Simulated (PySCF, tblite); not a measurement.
C₅H₁₁NO₂Si₂.
Cartesian coordinates in Å at the GFN2-xTB level; atoms count from 1:
```xyz
21
C5H11NO2Si2 angstrom
C     -1.8006   -1.3819   -0.3413
Si    -1.9594    0.0108    0.9329
N     -0.7643    1.2708    0.7140
Si    -0.7706    2.3555   -0.6411
C      0.5031    1.1106    1.4008
C      1.3338    0.1095    0.7687
C      1.9335   -0.7493    0.1740
C      2.5746   -1.8155   -0.5396
O      1.9842   -2.6597   -1.1644
O      3.9100   -1.7737   -0.4359
H     -1.9788   -1.0073   -1.3461
H     -0.8097   -1.8286   -0.3324
H     -2.5215   -2.1715   -0.1522
H     -3.2509    0.6927    0.8235
H     -1.7463   -0.4811    2.3005
H     -2.1732    2.5944   -0.9567
H     -0.0932    3.5709   -0.1759
H     -0.0491    1.8161   -1.8001
H      1.0412    2.0644    1.4158
H      0.3263    0.8016    2.4378
H      4.3020   -2.5117   -0.9283
```

Jobs on this species (21 atoms, 92 electrons) with PySCF (density fitting) and tblite. Hardware of each: an Arm Neoverse N1 with one thread, no GPU (shared host). The host was shared with other jobs, so the times are rough.

| level and settings | work | basis functions | SCF cycles | wall time |
| --- | --- | --- | --- | --- |
| GFN2-xTB | L-BFGS relaxation | – | – | – |
| GFN2-xTB | Hessian by finite differences | – | – | – |
| PBE0/pcSseg-1 | shieldings, charges and field gradients, density and orbital grids written | 239 | 15 | 2.2 min |

Question: Fill in the missing figures.

Answer: 
